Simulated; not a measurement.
A set of 12 reactions (substitution), with CCSD(T)/CBS values in kJ/mol:

| reaction | ΔE |
| --- | --- |
| `C=C(C)C(=O)OC` + HCl → `C=C(C)C(=O)Cl` + CH₃OH | 58.7 |
| `OCS` + `O[SiH2]O` → `O[SiH2]OCS` + H₂O | -15.0 |
| `BS[CH2][GeH3]` + CH₃NH₂ → `CN[CH2][GeH3]` + `BS` | 28.4 |
| `BC(C)Cl` + H–F → `BC(C)F` + HCl | 46.0 |
| `Oc1ccccc1` + HBr → `Brc1ccccc1` + H₂O | -15.5 |
| `FC1O[SiH2]1` + HBr → `BrC1O[SiH2]1` + H–F | -23.2 |
| `[BH2][GaH][CH2]CF` + `OC(F)(F)F` → `FCCOC(F)(F)F` + `[BH2][GaH2]` | 84.5 |
| `C[O][Zn][O]C` + `[F][AlH][NH][SiH3]` → `C[N]([SiH3])[AlH][F]` + `C[O][Zn][OH]` | -20.1 |
| `C[SiH2]SCF` + `COB(O)Cl` → `COB(Cl)OC` + `FCS[SiH3]` | 102.4 |
| `FC(Cl)(I)I` + HBr → `FC(Cl)(Br)I` + HI | 10.5 |
| `C[Si]SC` + `[SH][GaH2]` → `C[S][GaH2]` + `CS[SiH]` | 55.8 |
| `CNB(C)[SiH3]` + `C[NH][SnH2][OH]` → `C[N](C)[SnH2][OH]` + `CB(N)[SiH3]` | -5.3 |

Isolated molecules relaxed with PBE0-D4/def2-TZVP; ΔE leaves out vibrations. CCSD(T)/CBS adds triple-zeta CCSD(T) − MP2 to the extrapolated MP2 energy (def2 sets, frozen cores). This one scheme is used for every species. Functionals use def2-TZVPP. B3LYP here is the variant with VWN-RPA as its local correlation; programs differ in this. def2 core potentials past Kr. For Br, Ga, Ge, I, Sn outer-core shells are correlated without core-valence functions, which leaves a few kJ/mol of doubt a bond. Scalar relativity is left out up to krypton. One conformer a species, not always the lowest. Close contacts that the SMILES don't draw, and that count in the energies: Cl···B 2.13 Å in `BC(C)Cl`.

(1) Give the mean, mean absolute and largest difference (level minus CCSD(T)/CBS, kJ/mol) for: r2SCAN-D4, PBE0-D4, ωB97X-V, B2PLYP, PBE, r2SCAN, B3LYP, HF/def2-TZVPP, MP2/def2-TZVPP, SCS-MP2/def2-TZVPP, CCSD/def2-TZVPP, CCSD(T)/def2-TZVPP, SCS-MP2/def2-QZVPP, HF/CBS(def2). (An estimate is asked.)

The largest T1 diagnostic in the set is 0.017, for `C[O][Zn][OH]` (customary mark 0.02).

CCSD(T)/CBS is a level of theory with its own doubt, and the functionals carry their triple-zeta basis error, so these figures describe this set and don't rank the functionals.

Results:

(1) Computed: 
```tsv
level	mean	mean absolute	largest
r2SCAN-D4	1.5	4.7	15.3
PBE0-D4	1.0	3.5	12.2
ωB97X-V	-0.2	7.9	17.4
B2PLYP	0.1	5.6	-11.8
PBE	1.2	6.3	15.4
r2SCAN	1.7	5.3	16.0
B3LYP	0.1	10.3	-21.4
HF/def2-TZVPP	-0.9	18.2	-45.8
MP2/def2-TZVPP	0.1	4.2	9.6
SCS-MP2/def2-TZVPP	-1.2	2.2	-4.1
CCSD/def2-TZVPP	-0.2	5.8	-12.7
CCSD(T)/def2-TZVPP	-0.2	3.2	-6.0
SCS-MP2/def2-QZVPP	-1.0	1.6	-5.9
HF/CBS(def2)	-1.0	18.2	-45.8
```

Wall times of runs on species here (2 to 15 atoms): PBE0-D4/def2-TZVPP single point (43 runs), 0.15 to 6 s each on 2 to 4 threads, plus one NVIDIA H100 GPU for 5 of the runs; wB97X-V/def2-TZVPP single point (43 runs), 0.4 to 17 s each on 2 to 4 threads, plus one NVIDIA H100 GPU for 5 of the runs; MP2/def2-QZVPP single point (31 runs), 3.3 to 42 s each on 2 to 4 threads, plus one NVIDIA H100 GPU for 5 of the runs; PBE0-D4/def2-TZVP vibrational analysis (30 runs), 0.8 s to 4.3 min each on 2 to 4 threads, plus one NVIDIA H100 GPU for 2 of the runs. They ran on various AMD EPYC, Arm Neoverse and Intel Xeon processors (where recorded). Some hosts and some GPUs were shared with other jobs. The program was a development build.
